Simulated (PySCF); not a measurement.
Cl2GeH4Si. Atoms are numbered in the order given.

```xyz
8

Si     0.5949     0.5816     0.0000
Cl     1.4896    -0.2141     1.6802
Cl     1.4896    -0.2141    -1.6802
Ge    -1.6676    -0.0701     0.0000
H      0.8463     2.0427     0.0000
H     -2.3704     0.4690    -1.2538
H     -2.3704     0.4690     1.2538
H     -1.7178    -1.6026     0.0000
```

The structure is a stationary point at ωB97X-D3(BJ)/def2-SVP. This is a generated structure with no PubChem entry under its InChIKey; it may be hypothetical.

Method: PySCF with CAM-B3LYP/def2-TZVP.

Atomic charges (e):

| atom | IAO | meta-Löwdin | Mulliken | Löwdin |
|---|---|---|---|---|
| Si1 | 0.76 | 0.68 | 0.43 | -0.49 |
| Cl2 | -0.32 | -0.29 | -0.21 | 0.22 |
| Cl3 | -0.32 | -0.29 | -0.21 | 0.22 |
| Ge4 | 0.21 | 0.12 | -0.02 | 0.23 |
| H5 | -0.12 | -0.09 | -0.02 | -0.04 |
| H6 | -0.07 | -0.04 | 0.01 | -0.05 |
| H7 | -0.07 | -0.04 | 0.01 | -0.05 |
| H8 | -0.06 | -0.04 | 0.02 | -0.05 |
